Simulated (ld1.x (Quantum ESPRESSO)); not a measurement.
# berkelium: TM pseudisation with PBEsol, scalar-relativistic reference atom.

ld1.x (Quantum ESPRESSO) 7.5 was run on this input:

```
&input
   title='Bk', zed=97., rel=1, dft='PBESOL', iswitch=3,
   config='[Rn] 5f9 6d0 7s2 7p0',
   nld=4, rlderiv=4.55, eminld=-6.0, emaxld=5.0, deld=0.02
 /
 &inputp
   pseudotype=2, tm=.true., lloc=0,
   nlcc=.true., new_core_ps=.true.,
   file_pseudopw='Bk.UPF', file_wfcaegen='ae.wfc', file_wfcncgen='nc.wfc', file_beta='beta', file_chi='chi'
 /
4
6P  2  1   6.00   0.00  2.90  2.90  0.0
6D  3  2   0.00   0.00  4.20  4.20  0.0
5F  4  3   9.00   0.00  1.45  1.45  0.0
6S  1  0   2.00   0.00  1.35  1.35  0.0
 &test
   configts(1)='5f9 6s2 6p6 6d0 7s2 7p0'
 /
```

Command:

```bash
ld1.x < Bk.in > Bk.out
```

The program printed (shortened: banner, matrices, multipoles, cross overlaps and the repeated all-electron block are left out):

```
Program LD1 v.7.5
     --------------------------- All-electron run ----------------------------

     Bk
     scalar relativistic calculation

     atomic number is 97.00
     dft =PBESOL   lsd =0 sic =0 latt =0  beta=0.20 tr2=1.0E-14
     Exchange-correlation= PBESOL
                           (   1   4  10   8   0   0   0)
     mesh =1295 r(mesh) =  99.51307 a.u. xmin = -7.00 dx = 0.01250
     1 Ry =  13.60569312 eV, c = 137.03599908

     n l     nl                  e(Ry)          e(Ha)          e(eV)
     1 0     1S 1( 2.00)     -9726.0871     -4863.0436   -132330.1565
     2 0     2S 1( 2.00)     -1856.2608      -928.1304    -25255.7146
     2 1     2P 1( 6.00)     -1509.3739      -754.6870    -20536.0784
     3 0     3S 1( 2.00)      -476.4749      -238.2375     -6482.7716
     3 1     3P 1( 6.00)      -381.4886      -190.7443     -5190.4164
     4 0     4S 1( 2.00)      -125.0312       -62.5156     -1701.1359
     4 1     4P 1( 6.00)       -94.1070       -47.0535     -1280.3915
     3 2     3D 1(10.00)      -306.2951      -153.1476     -4167.3574
     5 0     5S 1( 2.00)       -28.3493       -14.1747      -385.7121
     5 1     5P 1( 6.00)       -18.5410        -9.2705      -252.2634
     4 2     4D 1(10.00)       -65.5023       -32.7511      -891.2035
     6 0     6S 1( 2.00)        -4.0082        -2.0041       -54.5341
     5 2     5D 1(10.00)        -8.9178        -4.4589      -121.3334
     4 3     4F 1(14.00)       -36.0182       -18.0091      -490.0525
     6 1     6P 1( 6.00)        -1.7480        -0.8740       -23.7831
     5 3     5F 1( 9.00)        -0.2648        -0.1324        -3.6024
     6 2     6D 1( 0.00)        -0.0675        -0.0338        -0.9185
     7 0     7S 1( 2.00)        -0.2917        -0.1458        -3.9683
     7 1     7P 1( 0.00)        -0.0632        -0.0316        -0.8603

     final scf error:  4.1E-16 reached in  41 iterations

     Etot =  -64139.743056 Ry,  -32069.871528 Ha, -872665.661002 eV

     Ekin =   77467.207860 Ry,   38733.603930 Ha, 1053995.057233 eV
     Encl = -164268.642266 Ry,  -82134.321133 Ha,-2234988.736402 eV
     Eh   =   23687.108921 Ry,   11843.554460 Ha,  322279.534946 eV
     Exc  =   -1025.417570 Ry,    -512.708785 Ha,  -13951.516780 eV

     normalization and overlap integrals

     s(1S/1S) =  1.000000  <r> =   0.0126  <r2> =    0.0002  r(max) =   0.0074
     s(2S/2S) =  1.000000  <r> =   0.0528  <r2> =    0.0033  r(max) =   0.0445
     s(2P/2P) =  1.000000  <r> =   0.0500  <r2> =    0.0031  r(max) =   0.0388
     s(3S/3S) =  1.000000  <r> =   0.1363  <r2> =    0.0213  r(max) =   0.1256
     s(3P/3P) =  1.000000  <r> =   0.1420  <r2> =    0.0234  r(max) =   0.1304
     s(4S/4S) =  1.000000  <r> =   0.2936  <r2> =    0.0973  r(max) =   0.2795
     s(4P/4P) =  1.000000  <r> =   0.3189  <r2> =    0.1154  r(max) =   0.3013
     s(3D/3D) =  1.000000  <r> =   0.1295  <r2> =    0.0196  r(max) =   0.1068
     s(5S/5S) =  1.000000  <r> =   0.6005  <r2> =    0.4030  r(max) =   0.5699
     s(5P/5P) =  1.000000  <r> =   0.6796  <r2> =    0.5184  r(max) =   0.6378
     s(4D/4D) =  1.000000  <r> =   0.3299  <r2> =    0.1251  r(max) =   0.3051
     s(6S/6S) =  1.000000  <r> =   1.3274  <r2> =    1.9710  r(max) =   1.2066
     s(5D/5D) =  1.000000  <r> =   0.7893  <r2> =    0.7076  r(max) =   0.7138
     s(4F/4F) =  1.000000  <r> =   0.3215  <r2> =    0.1203  r(max) =   0.2626
     s(6P/6P) =  1.000000  <r> =   1.6865  <r2> =    3.2170  r(max) =   1.4737
     s(5F/5F) =  1.000000  <r> =   1.2503  <r2> =    1.9959  r(max) =   0.8939
     s(6D/6D) =  1.000000  <r> =   3.8229  <r2> =   18.6406  r(max) =   2.4298
     s(7S/7S) =  1.000000  <r> =   3.9611  <r2> =   17.8536  r(max) =   3.3211
     s(7P/7P) =  1.000000  <r> =   6.3403  <r2> =   46.7714  r(max) =   5.0168

     ------------------------ End of All-electron run ------------------------

     --------------------- Generating NC pseudopotential ---------------------

      Generating local pot.: lloc=0, matching radius rcloc =   1.3500

      Computing core charge for nlcc:

       r > 0.91 : true rho core
      Core charge pseudized with two Bessel functions
      Integrated core pseudo-charge :  32.84

      Wfc   6P  rcut= 2.931  Using Troullier-Martins method

      Wfc   6D  rcut= 4.159  Using Troullier-Martins method

      Wfc   5F  rcut= 1.455  Using Troullier-Martins method

     ------------------- End of pseudopotential generation -------------------

     Computing logarithmic derivative in   4.56792
     Computing logarithmic derivative in   4.56792
     Computing the partial wave expansion
       no projector for channel:   0
     R is outside the sphere for l=    1 j= 0.00
     R is outside the sphere for l=    2 j= 0.00
     R is outside the sphere for l=    3 j= 0.00

     ---------------------- Testing the pseudopotential ----------------------

     Bk
     scalar relativistic calculation

     atomic number is 97.00   valence charge is 19.00
     dft =PBESOL   lsd =0 sic =0 latt =0  beta=0.20 tr2=1.0E-14
     mesh =1295 r(mesh) =  99.51307 xmin = -7.00 dx = 0.01250

     n l     nl             e AE (Ry)        e PS (Ry)    De AE-PS (Ry)
     4 3     5F   1( 9.00)       -0.26477       -0.26476       -0.00001
     1 0     6S   1( 2.00)       -4.00818       -4.00824        0.00005
     2 1     6P   1( 6.00)       -1.74803       -1.74803       -0.00000
     3 2     6D   1( 0.00)       -0.06751       -0.06751       -0.00000
     2 0     7S   1( 2.00)       -0.29166       -0.29550        0.00384
     3 1     7P   1( 0.00)       -0.06323       -0.06572        0.00249

     eps = 1.2E-15  iter = 12

     Etot =  -64139.743056 Ry,  -32069.871528 Ha, -872665.661002 eV
     Etotps =  -328.895424 Ry,    -164.447712 Ha,   -4474.850210 eV

     Ekin =     152.253950 Ry,      76.126975 Ha,    2071.520517 eV
     Encl =    -454.327909 Ry,    -227.163954 Ha,   -6181.446103 eV
     Ehrt =     206.721578 Ry,     103.360789 Ha,    2812.590352 eV
     Ecxc =    -138.110081 Ry,     -69.055040 Ha,   -1879.083373 eV
     (Ecc =    -105.009107 Ry,     -52.504554 Ha,   -1428.721685 eV)
     Epseu=     -95.432963 Ry,     -47.716481 Ha,   -1298.431603 eV

     ---------------------- End of pseudopotential test ----------------------
```

ld1.x takes every shell without a wave as core, so the model core holds the 7s electrons as well and exchange and correlation see them twice. This cancels in the reference configuration, but the file is broken for other ones, and its errors say nothing about a proper core correction.

Generation and configuration tests took about 2.8 s on one core of a shared server CPU.

Transferability test of the new file with ld1.x, input:

```
&input
   title='Bk', zed=97., rel=1, dft='PBESOL', iswitch=2,
   config='[Rn] 5f9 6d0 7s2 7p0'
 /
 &test
   file_pseudo='Bk.UPF', nconf=8,
   configts(1)='5f9 6s2 6p6 6d0 7s2 7p0',
   configts(2)='5f9 6s2 6p6 6d0 7s1 7p0',
   configts(3)='5f9 6s2 6p6 6d0 7s0 7p0',
   configts(4)='5f8 6s2 6p6 6d0 7s0 7p0',
   configts(5)='5f9 6s2 6p6 6d1 7s1 7p0',
   configts(6)='5f7 6s2 6p6 6d0 7s0 7p0',
   configts(7)='5f9 6s2 6p6 6d0 7s0 7p1',
   configts(8)='5f8 6s2 6p6 6d1 7s1 7p0'
 /
```

```bash
ld1.x < Bk.test.in > Bk.test.out
```

Pseudopotential blocks of its output, shortened (energy terms left out; the distinct warnings before each block abridged to one line each):

```
     ---------------------- Testing the pseudopotential ----------------------

     n l     nl             e AE (Ry)        e PS (Ry)    De AE-PS (Ry)
     4 3     5F   1( 9.00)       -0.26477       -0.26476       -0.00001
     1 0     6S   1( 2.00)       -4.00818       -4.00824        0.00005
     2 1     6P   1( 6.00)       -1.74803       -1.74803       -0.00000
     3 2     6D   1( 0.00)       -0.06751       -0.06751       -0.00000
     2 0     7S   1( 2.00)       -0.29166       -0.29550        0.00384
     3 1     7P   1( 0.00)       -0.06323       -0.06572        0.00249

     eps = 1.3E-15  iter = 12

     Etot =  -64139.743055 Ry,  -32069.871528 Ha, -872665.661001 eV
     Etotps =  -328.895424 Ry,    -164.447712 Ha,   -4474.850210 eV

     ---------------------- End of pseudopotential test ----------------------

          ---------------------- Testing the pseudopotential ----------------------

     n l     nl             e AE (Ry)        e PS (Ry)    De AE-PS (Ry)
     4 3     5F   1( 9.00)       -0.74435       -0.75665        0.01230  !
     1 0     6S   1( 2.00)       -4.49175       -4.50378        0.01203  !
     2 1     6P   1( 6.00)       -2.23109       -2.24190        0.01081  !
     3 2     6D   1( 0.00)       -0.48242       -0.50078        0.01836  !
     2 0     7S   1( 1.00)       -0.67923       -0.70888        0.02965  !
     3 1     7P   1( 0.00)       -0.37036       -0.40399        0.03364  !

     eps = 9.4E-15  iter = 14

     Etot =  -64139.261794 Ry,  -32069.630897 Ha, -872659.113100 eV
     Etotps =  -328.397954 Ry,    -164.198977 Ha,   -4468.081781 eV
     dEtot_ae =       0.481262 Ry
     dEtot_ps =       0.497470 Ry,   Delta E=      -0.016208 Ry

     ---------------------- End of pseudopotential test ----------------------

          ---------------------- Testing the pseudopotential ----------------------

     n l     nl             e AE (Ry)        e PS (Ry)    De AE-PS (Ry)
     4 3     5F   1( 9.00)       -1.29563       -1.31770        0.02207  !
     1 0     6S   1( 2.00)       -5.04890       -5.06968        0.02078  !
     2 1     6P   1( 6.00)       -2.78404       -2.80326        0.01921  !
     3 2     6D   1( 0.00)       -0.96218       -0.99853        0.03635  !
     2 0     7S   1( 0.00)       -1.10544       -1.16707        0.06163  !
     3 1     7P   1( 0.00)       -0.71464       -0.79823        0.08359  !

     eps = 2.3E-15  iter = 10

     Etot =  -64138.372802 Ry,  -32069.186401 Ha, -872647.017758 eV
     Etotps =  -327.462825 Ry,    -163.731413 Ha,   -4455.358712 eV
     dEtot_ae =       1.370253 Ry
     dEtot_ps =       1.432599 Ry,   Delta E=      -0.062346 Ry

     ---------------------- End of pseudopotential test ----------------------

          ---------------------- Testing the pseudopotential ----------------------

     n l     nl             e AE (Ry)        e PS (Ry)    De AE-PS (Ry)
     4 3     5F   1( 8.00)       -2.33956       -2.35305        0.01349  !
     1 0     6S   1( 2.00)       -6.06648       -6.07659        0.01010  !
     2 1     6P   1( 6.00)       -3.72047       -3.74132        0.02085  !
     3 2     6D   1( 0.00)       -1.70583       -1.72448        0.01865  !
     2 0     7S   1( 0.00)       -1.72338       -1.79128        0.06789  !
     3 1     7P   1( 0.00)       -1.21898       -1.32708        0.10810  !

     eps = 5.8E-15  iter = 10

     Etot =  -64136.562749 Ry,  -32068.281375 Ha, -872622.390730 eV
     Etotps =  -325.638066 Ry,    -162.819033 Ha,   -4430.531595 eV
     dEtot_ae =       3.180306 Ry
     dEtot_ps =       3.257358 Ry,   Delta E=      -0.077052 Ry

     ---------------------- End of pseudopotential test ----------------------

          ---------------------- Testing the pseudopotential ----------------------

     n l     nl             e AE (Ry)        e PS (Ry)    De AE-PS (Ry)
     4 3     5F   1( 9.00)       -0.24560       -0.24936        0.00376
     1 0     6S   1( 2.00)       -3.98607       -3.98834        0.00227
     2 1     6P   1( 6.00)       -1.72906       -1.73061        0.00155
     3 2     6D   1( 1.00)       -0.06401       -0.06557        0.00156
     2 0     7S   1( 1.00)       -0.28907       -0.29589        0.00682  !
     3 1     7P   1( 0.00)       -0.07028       -0.07235        0.00207

     eps = 8.7E-15  iter = 16

     Etot =  -64139.518527 Ry,  -32069.759263 Ha, -872662.606133 eV
     Etotps =  -328.666157 Ry,    -164.333079 Ha,   -4471.730878 eV
     dEtot_ae =       0.224529 Ry
     dEtot_ps =       0.229267 Ry,   Delta E=      -0.004738 Ry

     ---------------------- End of pseudopotential test ----------------------

          Warning: n=2, l=1 expected 0 nodes, found 1
     ---------------------- Testing the pseudopotential ----------------------

     n l     nl             e AE (Ry)        e PS (Ry)    De AE-PS (Ry)
     4 3     5F   1( 7.00)       -3.49805       -3.50056        0.00252
     1 0     6S   1( 2.00)       -7.17614       -7.17304       -0.00310
     2 1     6P   1( 6.00)       -4.73685       -4.76224        0.02540  !
     3 2     6D   1( 0.00)       -2.53768       -2.52872       -0.00896  !
     2 0     7S   1( 0.00)       -2.40598       -2.47802        0.07203  !
     3 1     7P   1( 0.00)       -1.79475       -1.92827        0.13352  !

     eps = 4.0E-15  iter = 12

     Etot =  -64133.648891 Ry,  -32066.824446 Ha, -872582.745674 eV
     Etotps =  -322.719560 Ry,    -161.359780 Ha,   -4390.823302 eV
     dEtot_ae =       6.094164 Ry
     dEtot_ps =       6.175864 Ry,   Delta E=      -0.081700 Ry

     ---------------------- End of pseudopotential test ----------------------

          ---------------------- Testing the pseudopotential ----------------------

     n l     nl             e AE (Ry)        e PS (Ry)    De AE-PS (Ry)
     4 3     5F   1( 9.00)       -0.86414       -0.86317       -0.00097
     1 0     6S   1( 2.00)       -4.61534       -4.61381       -0.00153
     2 1     6P   1( 6.00)       -2.35218       -2.34995       -0.00223
     3 2     6D   1( 0.00)       -0.57009       -0.57974        0.00964  !
     2 0     7S   1( 0.00)       -0.74936       -0.77305        0.02370  !
     3 1     7P   1( 1.00)       -0.43779       -0.45413        0.01634  !

     eps = 3.6E-15  iter = 11

     Etot =  -64138.951825 Ry,  -32069.475913 Ha, -872654.895764 eV
     Etotps =  -328.086051 Ry,    -164.043026 Ha,   -4463.838133 eV
     dEtot_ae =       0.791230 Ry
     dEtot_ps =       0.809373 Ry,   Delta E=      -0.018142 Ry

     ---------------------- End of pseudopotential test ----------------------

          ---------------------- Testing the pseudopotential ----------------------

     n l     nl             e AE (Ry)        e PS (Ry)    De AE-PS (Ry)
     4 3     5F   1( 8.00)       -1.03566       -1.05326        0.01761  !
     1 0     6S   1( 2.00)       -4.75323       -4.76568        0.01245  !
     2 1     6P   1( 6.00)       -2.43202       -2.45236        0.02034  !
     3 2     6D   1( 1.00)       -0.57464       -0.58288        0.00824  !
     2 0     7S   1( 1.00)       -0.73945       -0.76419        0.02474  !
     3 1     7P   1( 0.00)       -0.40155       -0.43297        0.03142  !

     eps = 6.9E-15  iter = 13

     Etot =  -64138.898304 Ry,  -32069.449152 Ha, -872654.167567 eV
     Etotps =  -328.037007 Ry,    -164.018504 Ha,   -4463.170857 eV
     dEtot_ae =       0.844752 Ry
     dEtot_ps =       0.858417 Ry,   Delta E=      -0.013665 Ry

     ---------------------- End of pseudopotential test ----------------------
```
